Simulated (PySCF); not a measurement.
HS (SMILES [SH]), doublet, geometry from GFN2-xTB.

PySCF was given this input:
```python
from pyscf import gto, scf, dft

mol = gto.M(
    atom='''
S    -0.00000000   -0.00000000   -0.07827476
H     0.00000000    0.00000000    1.25239617
''',
    basis='cc-pvdz',
    spin=1,
    verbose=4,
)

mf = dft.UKS(mol)
mf.xc = 'r2scan'
mf.kernel()
```

Task: What does this run give for the number of basis functions, Mulliken (on the basis functions themselves) charges in atom order, total energy?

Result: 
```json
{
 "number_of_basis_functions": "23",
 "Mulliken (on the basis functions themselves) charges in atom order": "S1 -0.10, H2 0.10",
 "total_energy": "-398.713556 Ha"
}
```

These values belong to the state on which the SCF converged, which isn't shown to be the lowest.
